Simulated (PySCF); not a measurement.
Compound: C₅H₁₂N₂Si.
Atom-mapped SMILES: `[CH2:1]=[CH:2][CH2:3][C@H:4]1[CH2:5][NH:6][SiH2:7][NH:8]1` (hydrogens: H9, H10 on C1; H11 on C2; H12, H13 on C3; H14 on C4; H15, H16 on C5; H17 on N6; H18, H19 on Si7; H20 on N8)

Level of theory: PBE0-D3(BJ)/def2-SVP geometry optimisation, gas phase (PySCF).

Problem. List the bond lengths, angles and torsions at this level.

Solution. 
```json
{"bond": "C1=C2", "length (Å)": "1.334", "order": "double"}
{"bond": "C2–C3", "length (Å)": "1.495", "order": "single"}
{"bond": "C3–C4", "length (Å)": "1.529", "order": "single"}
{"bond": "C4–C5", "length (Å)": "1.533", "order": "single"}
{"bond": "C5–N6", "length (Å)": "1.451", "order": "single"}
{"bond": "N6–Si7", "length (Å)": "1.736", "order": "single"}
{"bond": "Si7–N8", "length (Å)": "1.739", "order": "single"}
{"bond": "C4–N8", "length (Å)": "1.456", "order": "single"}
{"bond": "C1–H9", "length (Å)": "1.093", "order": "single"}
{"bond": "C1–H10", "length (Å)": "1.095", "order": "single"}
{"bond": "C2–H11", "length (Å)": "1.098", "order": "single"}
{"bond": "C3–H12", "length (Å)": "1.102", "order": "single"}
{"bond": "C3–H13", "length (Å)": "1.106", "order": "single"}
{"bond": "C4–H14", "length (Å)": "1.112", "order": "single"}
{"bond": "C5–H15", "length (Å)": "1.111", "order": "single"}
{"bond": "C5–H16", "length (Å)": "1.103", "order": "single"}
{"bond": "N6–H17", "length (Å)": "1.011", "order": "single"}
{"bond": "Si7–H18", "length (Å)": "1.501", "order": "single"}
{"bond": "Si7–H19", "length (Å)": "1.501", "order": "single"}
{"bond": "N8–H20", "length (Å)": "1.012", "order": "single"}
```

Orders are formal, as drawn. A selection of angles:
```json
{"angle": "C2–C1–H9", "degrees": "121.6"}
{"angle": "C2–C1–H10", "degrees": "121.3"}
{"angle": "H9–C1–H10", "degrees": "117.1"}
{"angle": "C1–C2–C3", "degrees": "125.3"}
{"angle": "C1–C2–H11", "degrees": "118.7"}
{"angle": "C3–C2–H11", "degrees": "115.9"}
{"angle": "C2–C3–C4", "degrees": "113.2"}
{"angle": "C2–C3–H12", "degrees": "110.9"}
{"angle": "C2–C3–H13", "degrees": "109.2"}
{"angle": "C4–C3–H12", "degrees": "108.7"}
{"angle": "C4–C3–H13", "degrees": "107.9"}
{"angle": "H12–C3–H13", "degrees": "106.8"}
{"angle": "C3–C4–C5", "degrees": "112.5"}
{"angle": "C3–C4–N8", "degrees": "111.7"}
{"angle": "C3–C4–H14", "degrees": "108.1"}
{"angle": "C5–C4–N8", "degrees": "105.5"}
{"angle": "C5–C4–H14", "degrees": "107.6"}
{"angle": "N8–C4–H14", "degrees": "111.4"}
{"angle": "C4–C5–N6", "degrees": "106.7"}
{"angle": "C4–C5–H15", "degrees": "108.6"}
{"angle": "C4–C5–H16", "degrees": "109.8"}
{"angle": "N6–C5–H15", "degrees": "113.1"}
{"angle": "N6–C5–H16", "degrees": "111.7"}
{"angle": "H15–C5–H16", "degrees": "106.9"}
{"angle": "C5–N6–Si7", "degrees": "110.7"}
{"angle": "C5–N6–H17", "degrees": "115.9"}
{"angle": "Si7–N6–H17", "degrees": "124.8"}
{"angle": "N6–Si7–N8", "degrees": "92.6"}
{"angle": "N6–Si7–H18", "degrees": "116.8"}
{"angle": "N6–Si7–H19", "degrees": "112.9"}
{"angle": "N8–Si7–H18", "degrees": "112.6"}
{"angle": "N8–Si7–H19", "degrees": "116.4"}
{"angle": "H18–Si7–H19", "degrees": "105.7"}
{"angle": "Si7–N8–H20", "degrees": "124.5"}
{"angle": "C4–N8–Si7", "degrees": "111.2"}
{"angle": "C4–N8–H20", "degrees": "115.3"}
```

Torsions: C1–C2–C3–C4 -121° (anticlinal); C2–C3–C4–C5 62° (synclinal); C3–C4–C5–N6 160° (antiperiplanar); C4–C5–N6–Si7 -31° (synclinal); C5–N6–Si7–N8 12° (synperiplanar); N6–Si7–N8–C4 12° (synperiplanar); C3–C4–N8–Si7 -153° (antiperiplanar).

The 5-membered ring C4–C5–N6–Si7–N8 has internal angles of 92.6° to 111.2°; it is puckered, 0.15 Å rms from its mean plane, widest ring torsion 38°. N8 (silicon-bound nitrogen) has angles 124.5°, 115.3° and 111.2°, sum 350.9°, 0.23 Å off the plane of its three neighbours. Si7 (SiH2 silicon) has angles from 92.6° to 116.8°. The C–C distances run from 1.334 Å (C1=C2, drawn double) to 1.533 Å (C4–C5, drawn single), a spread of 0.199 Å. N6 (silicon-bound nitrogen) has angles 124.8°, 115.9° and 110.7°, sum 351.4°, 0.23 Å off the plane of its three neighbours. Of the pairs four or more bonds apart, C2···H16 is among the closest relative to their van der Waals radii: 2.91 Å, 101 % of the sum of Bondi's values.

Point group: C1 (no symmetry element, even within 0.4 Å). Whether it is a minimum is left open (no frequencies). The numbers are those of one conformer.

The run took 2.0 min on one thread, Arm Neoverse V2 (aarch64) (shared host), and the process peaked at 0.72 GiB of memory. These figures are those of the optimisation.
